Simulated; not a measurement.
`CC(C)[SiH3]` → H₂ + `CC(C)[SiH]` at 298.15 K and 1 bar (silylene formation by 1,1-elimination).

Computed with an electronic-structure code on PBE0-D4/def2-TZVP structures; ΔE is electronic, products minus reactants. CBS: MP2 limit from def2 TZ/QZ plus the TZ coupled-cluster correction, frozen cores. This one scheme is used for every species.

| species | CCSD(T)/CBS energy (Eh) | H − E (kJ/mol) | S (J/(mol·K)) |
| --- | --- | --- | --- |
| `CC(C)[SiH3]` | -409.25569 | 330.0 | 326.7 |
| H₂ | -1.17544 | 35.1 | 130.4 |
| `CC(C)[SiH]` | -407.98328 | 280.1 | 308.3 |

H − E and S are ideal-gas, rigid-rotor, harmonic terms from PBE0-D4/def2-TZVP, for one conformer and one mirror image of each species. The MP2-based limit puts H₂ 0.8 mEh under its directly extrapolated value; such offsets cancel only in part. 1 Eh = 2625.50 kJ/mol, R = 8.31446 J/(mol·K).

By hand: ΔE, ΔH, ΔS and ΔG.

ΔE = (-1.17544) + (-407.98328) − (-409.25569) = 0.09697 Eh = 254.6 kJ/mol. Δ(H − E) = 35.1 + 280.1 − 330.0 = -14.8, so ΔH = 239.8 kJ/mol. ΔS = 130.4 + 308.3 − 326.7 = 112.0 J/(mol·K). ΔG = 239.8 − 298.15 × (112.0)/1000 = 206.4 kJ/mol.

By hand: the equilibrium constant, and the temperature at which ΔG would vanish if ΔH and ΔS stayed fixed.

log₁₀ K = −ΔG/(RT ln 10) = -36.2. ΔG = 0 at ΔH/ΔS = 2141 K.

The number of gas molecules changes by +1, which sets the sign of ΔS. A doubt of 5 kJ/mol in ΔE shifts log₁₀ K by 0.9 here. Other conformers and mirror images would add mixing entropy, several J/(mol·K) or more a flexible species. These are equilibria of isolated gas molecules and say nothing of rates. Largest T1 diagnostic: 0.012 (customary marks: 0.02 for closed shells, 0.045 for open ones).

Wall times of runs on species here (2 to 14 atoms): PBE0-D4/def2-TZVP relaxation (3 runs), 0.15 to 36 s each; PBE0-D4/def2-TZVP vibrational analysis (3 runs), 0.15 s to 3.9 min each. They ran on 2 to 4 threads of AMD EPYC 7B13 (where recorded). Some hosts were shared, and the program was a development build.
